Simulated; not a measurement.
Species: Er+. Configuration: [Xe] 4f12 6s1.

Calculated with a radial shooting solver on a logarithmic mesh with Libxc functionals: Dirac Kohn-Sham, exchange-only B88, spin-unpolarised, spherical densities, finite nucleus; open shells fill j = l - 1/2 first; Fermi nuclear charge, rms radius 5.2516 fm.

Energy parts (hartree):
part                   energy
total             -13095.4557
kinetic            14454.9344
electron-nucleus  -32389.9829
Hartree             5115.9539
exchange            -276.3611

Orbitals (lengths in bohr, moments of r in powers of bohr; r(90%) holds 90 % of the orbital's charge):
orbital,occ.,eigenvalue (hartree),r(90%),<r^2>,<1/r>
1s1/2,2,-2105.950,0.0369,0.0005680,77.54
2s1/2,2,-353.7696,0.134,0.008776,18.65
2p1/2,2,-337.0277,0.118,0.006328,18.63
2p3/2,4,-303.3222,0.128,0.007547,16.15
3s1/2,2,-79.40696,0.331,0.05795,6.825
3p1/2,2,-72.04855,0.323,0.05362,6.742
3p3/2,4,-64.97018,0.342,0.06046,6.110
3d3/2,4,-52.36310,0.314,0.04763,5.995
3d5/2,6,-50.81590,0.319,0.04952,5.841
4s1/2,2,-15.81461,0.731,0.2917,2.855
4p1/2,2,-12.87290,0.753,0.3047,2.747
4p3/2,4,-11.27896,0.799,0.3428,2.528
4d3/2,4,-6.43353,0.869,0.3875,2.306
4d5/2,6,-6.14395,0.886,0.4026,2.252
4f5/2,6,-0.33567,1.44,0.9332,1.658
4f7/2,6,-0.29594,1.49,0.9999,1.626
5s1/2,2,-2.10435,1.82,1.776,1.064
5p1/2,2,-1.31302,2.10,2.300,0.9296
5p3/2,4,-1.11651,2.27,2.688,0.8507
5d3/2,0,-0.22342,4.68,9.985,0.4652
5d5/2,0,-0.21402,4.85,10.74,0.4476
6s1/2,1,-0.31259,5.39,15.30,0.3413
6p1/2,0,-0.19607,6.92,24.94,0.2658
6p3/2,0,-0.18169,7.34,28.20,0.2494

The highest occupied level is 4f7/2 at -8.053 eV. The electron density at the nucleus is 8.731e+05 e/bohr^3. Summed over all electrons, <r^2> = 53.35 bohr^2, which gives a Langevin (diamagnetic) susceptibility term of -42.3 x 10^-6 cm^3/mol. For comparison, the ionisation energy in NIST's Atomic Spectra Database is 11.92 eV (semi-empirical). In exact Kohn-Sham theory the highest level is minus the ionisation energy, but local and semilocal functionals leave it too shallow, through self-interaction and a potential that decays too fast; potentials with the right tail come closer. The density falls to 0.001 e/bohr^3 at r = 4.40 bohr.

Run on one thread of a shared host, so times are rough (Intel(R) Xeon(R) Platinum 8488C): 0.21 s of CPU time, 0.22 s wall, 18 iterations on 2398 mesh points.

Beside tabulated values, note that spin-unpolarised runs miss the spin-polarisation part of the exchange energy of open shells.
